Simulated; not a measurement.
Series TiCl3X: PBE-D4/def2-SVP single points on relaxed structures, gas phase. Binding counts from free atoms in the multiplicity of their measured ground term, without zero-point energy. Singlets are spin-restricted. Names give formal oxidation states. The structures are stationary points that may keep the symmetry of their start.

```csv
species,atoms,state,geometry,HOMO (eV),LUMO (eV),gap (eV),binding per atom (eV),point group (within 0.1 Å)
TiHCl3,5,singlet,PBE0-D4/def2-SVP,-7.95,-4.34,3.62,3.56,C3v
TiFCl3 (TiCl3F),5,singlet,PBE-D4/def2-SVP,-8.09,-4.44,3.65,4.32,C3v
Ti(OH)Cl3 (TiCl3OH),6,singlet,r2SCAN-D4/def2-SVP,-7.58,-3.78,3.80,4.17,C3v
Ti(NH2)Cl3 (TiNCl3H2),7,singlet,r2SCAN-D4/def2-SVP,-6.87,-3.92,2.95,3.91,–
Ti(NMeEt)Cl3 (C3H8Cl3NTi),16,singlet,PBE0-D4/def2-SVP,-6.18,-3.61,2.57,4.17,–
```

Q: Estimate the rows for Ti(OiPr)Cl3 (C3H7Cl3OTi) (singlet, r2SCAN-D4/def2-SVP geometry); Ti(OtBu)Cl3 (C4H9Cl3OTi) (singlet, PBE-D4/def2-SVP geometry).

A: 
```json
{"species": "Ti(OiPr)Cl3 (C3H7Cl3OTi)", "atoms": "15", "state": "singlet", "geometry": "r2SCAN-D4/def2-SVP", "HOMO (eV)": "-7.37", "LUMO (eV)": "-3.63", "gap (eV)": "3.74", "binding per atom (eV)": "4.31", "point group (within 0.1 Å)": "–"}
{"species": "Ti(OtBu)Cl3 (C4H9Cl3OTi)", "atoms": "18", "state": "singlet", "geometry": "PBE-D4/def2-SVP", "HOMO (eV)": "-7.33", "LUMO (eV)": "-3.67", "gap (eV)": "3.67", "binding per atom (eV)": "4.33", "point group (within 0.1 Å)": "–"}
```

The gap (eV) runs from 2.57 (Ti(NMeEt)Cl3) to 3.80 (Ti(OH)Cl3).

Cost: 23 of the runs behind this (inputs of 5 to 18 atoms) needed 0.8 to 84 s of wall time each (median 6.5 s), on 2 to 4 threads of various AMD EPYC and Arm Neoverse processors, plus one NVIDIA H100 GPU for 2 of the runs. The hosts and some GPUs were shared with other jobs. The program was a development build.
